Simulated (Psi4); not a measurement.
C6H8 (SMILES C1=CCCC=C1), singlet, at a GFN2-xTB geometry. Base run: CCSD(T)/STO-3G (Psi4).

The Psi4 input:
```
memory 2 GB

molecule mol {
0 1
  C     0.334154   -1.320949    0.370251
  C     1.346413   -0.526377    0.030314
  C     1.121701    0.886668   -0.215467
  C    -0.113014    1.353231   -0.386841
  C    -1.292706    0.425692   -0.374388
  C    -1.049167   -0.767555    0.550070
  H     0.484302   -2.368487    0.586877
  H     2.353911   -0.904353   -0.062995
  H     1.982519    1.537378   -0.262315
  H    -0.300205    2.395361   -0.600687
  H    -1.456725    0.070233   -1.399832
  H    -2.194820    0.957874   -0.067789
  H    -1.797450   -1.540659    0.367281
  H    -1.155821   -0.451608    1.595820
}

set basis sto-3g
set reference rhf

energy('ccsd(t)')
print_variables()
```

Variants of this job, named by their change:

```
change             ΔE vs base (kcal/mol)  MP2 correlation (Eh)  basis functions                outcome
-----------------  ---------------------  --------------------  ---------------  ---------------------
base                               0.000              -0.33664               38              converged
method = qcisd(t)                      -                     -               38  stopped with an error
cc_type = df                           -                     -               38  stopped with an error
method = ccsd                       2.88              -0.33664               38              converged
puream = off                       0.000              -0.33664               38              converged
puream = on                        0.000              -0.33664               38              converged
method = scs-mp2                   44.85              -0.33664               38              converged
method = lccd                          -                     -               38  stopped with an error
method = cisd                          -                     -               38  stopped with an error
method = mp2.5                     39.11              -0.33657               38              converged
```

- method = qcisd(t): ended with `Fatal Error: ndocc must be less than nvirt`
- cc_type = df: ended with `Fatal Error: ndocc must be less than nvirt`
- method = lccd: ended with `Fatal Error: ndocc must be less than nvirt`
